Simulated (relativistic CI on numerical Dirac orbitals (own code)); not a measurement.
Forbidden lines of Rg⁶⁰⁺

Calculated at this level of theory: Dirac-Coulomb-Breit CI, KLI orbitals optimised for each configuration, model QED (radiative potential, 1s self-energy scaled to tabulated hydrogen-like ionisation energies up to Z = 110 and extrapolated), unscaled Slater integrals (own radial code, finite nucleus).

CI space (outside the closed core [Ar] 3d10 4p6 4d10): 4s2.4f5, 4s2.4f4.5s, 4s2.4f3.5s2, 4s2.4f4.5p, 4s.4f6, 4s2.4f3.5s.5p, 4s2.4f3.5p2, 4s2.4f4.6s. Levels of other configurations are missing.

```tsv
λ vac (nm)	Lower	Upper	Type	A (s⁻¹)	E lower (cm⁻¹)	E upper (cm⁻¹)
17.192	4s2.4f5 4G°_5/2 [1]	4s2.4f5 4D°_7/2 [15]	M1	2.01e+04	0	581659
21.500	4s2.4f5 4G°_5/2 [1]	4s2.4f5 4P°_3/2 [14]	M1	1.17e+04	0	465109
22.673	4s2.4f5 4G°_5/2 [1]	4s2.4f5 2D°_5/2 [12]	M1	6.08e+04	0	441052
25.405	4s2.4f5 4G°_5/2 [1]	4s2.4f5 2G°_7/2 [10]	M1	1.66e+04	0	393630
27.730	4s2.4f5 6H°_5/2 [3]	4s2.4f5 4F°_5/2 [25]	M1	6.34e+05	300511	661129
28.423	4s2.4f5 4F°_3/2 [4]	4s2.4f5 4F°_5/2 [25]	M1	2.25e+05	309304	661129
29.010	4s2.4f5 4G°_7/2 [2]	4s2.4f5 6F°_7/2 [19]	M1	3.06e+05	285337	630047
29.883	4s2.4f5 4G°_7/2 [2]	4s2.4f5 6F°_5/2 [17]	M1	5.21e+05	285337	619978
29.984	4s2.4f5 6H°_5/2 [3]	4s2.4f5 4F°_3/2 [20]	M1	9.13e+04	300511	634027
30.346	4s2.4f5 6H°_5/2 [3]	4s2.4f5 6F°_7/2 [19]	M1	8.20e+05	300511	630047
30.503	4s2.4f5 4F°_3/2 [4]	4s2.4f5 2P°_1/2 [22]	M1	9.41e+05	309304	637140
30.796	4s2.4f5 4F°_3/2 [4]	4s2.4f5 4F°_3/2 [20]	M1	3.54e+05	309304	634027
31.096	4s2.4f5 2H°_9/2 [7]	4s2.4f5 4G°_7/2 [26]	M1	4.30e+05	348862	670448
31.302	4s2.4f5 6H°_5/2 [3]	4s2.4f5 6F°_5/2 [17]	M1	6.02e+05	300511	619978
31.304	4s2.4f5 4G°_7/2 [2]	4s2.4f5 6H°_9/2 [16]	M1	1.39e+06	285337	604787
32.188	4s2.4f5 4F°_3/2 [4]	4s2.4f5 6F°_5/2 [17]	M1	4.66e+05	309304	619978
32.274	4s2.4f5 2L°_15/2 [6]	4s2.4f5 4M°_17/2 [23]	M1	5.18e+05	332721	642564
32.331	4s2.4f5 4G°_5/2 [1]	4s2.4f5 4F°_3/2 [4]	M1	4.36e+05	0	309304
32.736	4s2.4f5 4D°_1/2 [5]	4s2.4f5 2P°_1/2 [22]	M1	1.66e+05	331662	637140
33.073	4s2.4f5 4D°_1/2 [5]	4s2.4f5 4F°_3/2 [20]	M1	6.05e+05	331662	634027
33.277	4s2.4f5 4G°_5/2 [1]	4s2.4f5 6H°_5/2 [3]	M1	7.18e+05	0	300511
33.747	4s2.4f5 4G°_7/2 [2]	4s2.4f5 4D°_7/2 [15]	M1	1.81e+03	285337	581659
34.164	4s2.4f5 2L°_15/2 [6]	4s2.4f5 4M°_15/2 [18]	M1	6.57e+05	332721	625426
34.970	4s2.4f5 2H°_9/2 [7]	4s2.4f5 6H°_11/2 [21]	M1	4.57e+05	348862	634825
35.046	4s2.4f5 4G°_5/2 [1]	4s2.4f5 4G°_7/2 [2]	M1	8.36e+05	0	285337
35.568	4s2.4f5 6H°_5/2 [3]	4s2.4f5 4D°_7/2 [15]	M1	2.83e+03	300511	581659
35.655	4s2.4f5 2I°_11/2 [8]	4s2.4f5 4L°_13/2 [24]	M1	2.34e+05	362178	642647
36.556	4s2.4f5 2K°_13/2 [9]	4s2.4f5 4L°_13/2 [24]	M1	4.23e+05	369098	642647
36.677	4s2.4f5 2I°_11/2 [8]	4s2.4f5 6H°_11/2 [21]	M1	2.80e+05	362178	634825
37.383	4s2.4f5 2G°_7/2 [10]	4s2.4f5 4F°_5/2 [25]	M1	1.06e+05	393630	661129
39.013	4s2.4f5 2K°_13/2 [9]	4s2.4f5 4M°_15/2 [18]	M1	8.26e+04	369098	625426
39.074	4s2.4f5 2H°_9/2 [7]	4s2.4f5 6H°_9/2 [16]	M1	1.14e+05	348862	604787
42.298	4s2.4f5 2G°_7/2 [10]	4s2.4f5 6F°_7/2 [19]	M1	9.87e+04	393630	630047
42.956	4s2.4f5 2H°_9/2 [7]	4s2.4f5 4D°_7/2 [15]	M1	5.64e+03	348862	581659
45.439	4s2.4f5 2D°_5/2 [12]	4s2.4f5 4F°_5/2 [25]	M1	4.34e+04	441052	661129
46.866	4s2.4f5 2H°_9/2 [11]	4s2.4f5 6H°_11/2 [21]	M1	2.68e+04	421452	634825
64.220	4s2.4f5 4G°_7/2 [2]	4s2.4f5 2D°_5/2 [12]	M1	4.53e+03	285337	441052
71.120	4s2.4f5 2D°_5/2 [12]	4s2.4f5 4D°_7/2 [15]	M1	5.49e+03	441052	581659
71.153	4s2.4f5 6H°_5/2 [3]	4s2.4f5 2D°_5/2 [12]	M1	5.81e+03	300511	441052
73.467	4s2.4f5 4G°_7/2 [2]	4s2.4f5 2H°_9/2 [11]	M1	4.51e+03	285337	421452
75.903	4s2.4f5 4F°_3/2 [4]	4s2.4f5 2D°_5/2 [12]	M1	6.23e+03	309304	441052
92.342	4s2.4f5 4G°_7/2 [2]	4s2.4f5 2G°_7/2 [10]	M1	6.28e+03	285337	393630
107.39	4s2.4f5 6H°_5/2 [3]	4s2.4f5 2G°_7/2 [10]	M1	1.09e+04	300511	393630
115.76	4s2.4f5 2K°_13/2 [9]	4s2.4f5 2H°_11/2 [13]	M1	2.30e+03	369098	455486
157.42	4s2.4f5 4G°_7/2 [2]	4s2.4f5 2H°_9/2 [7]	M1	4.48e+03	285337	348862
```

Terms are leading LS components. Brackets give the number of a level in order of energy, since labels repeat. The list gives strong lines, with weight on those to low levels, among the lowest 200 of 2907 levels, so that lines to higher ones, which can be the strongest, are missing. Levels whose partners in the same complex of configurations lie outside the list can be far off, and so can their lines. Rates are taken at the computed energies, electric ones in the length gauge.

At this charge energies of transitions that change n are usually good to better than 1 %, and those within a shell (Δn = 0) to a few per cent.

LS names give the leading component of a level, which can be under half, so a name can repeat, a term be missing and a line seem to break the LS rules.

Run time: the run behind this needed 1.6 s of wall time on one thread (processor not recorded).
